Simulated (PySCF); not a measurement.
B(F)3(OH2) (BF₃H₂O), SMILES B(F)(F)F.O (of its parts, which are bonded in the computed structure), neutral, multiplicity 1. Atoms are numbered in the order given.

```xyz
7

B     -0.2865     0.0393     0.0000
F     -0.3172     0.7524    -1.1491
F     -0.3172     0.7524     1.1491
F     -0.9115    -1.1433     0.0000
O      1.4554    -0.4299     0.0000
H      1.8516    -0.0055     0.7782
H      1.8516    -0.0055    -0.7782
```

The structure is a stationary point at B3LYP-D3(BJ)/def2-SVP.

Level of theory: B3LYP-D3(BJ)/def2-SVP run with PySCF 2.14.0.

No scaling factor is applied to the harmonic values.

```csv
mode,ν (cm⁻¹),IR (km/mol),Raman (Å⁴/amu),depolarisation,moving atoms (share of kinetic energy)
1,121,65.6,1.8,0.75,H 95 %
2,269,2.3,0.0,–,"F 58 %, O 22 %, H 17 %"
3,272,12.8,0.4,0.73,"F 62 %, O 25 %, H 11 %"
4,289,54.9,0.4,0.05,"O 66 %, B 14 %, F 11 %, H 8 %"
5,459,43.4,1.0,0.75,"F 77 %, H 14 %, B 8 %"
6,459,7.0,0.5,0.75,"F 82 %, H 10 %, B 8 %"
7,609,451.9,1.2,0.48,"H 41 %, B 26 %, F 25 %, O 8 %"
8,635,23.7,0.2,0.66,"B 33 %, F 29 %, H 25 %, O 13 %"
9,710,0.0,2.7,0.75,"H 72 %, F 16 %, O 12 %"
10,855,101.2,2.4,0.01,"F 83 %, B 14 %"
11,1344,374.7,0.1,0.75,"B 76 %, F 21 %"
12,1379,418.7,0.1,0.50,"B 76 %, F 22 %"
13,1598,79.3,5.0,0.66,H 93 %
14,3753,68.6,55.3,0.10,H 96 %
15,3847,160.8,25.7,0.75,H 93 %
```
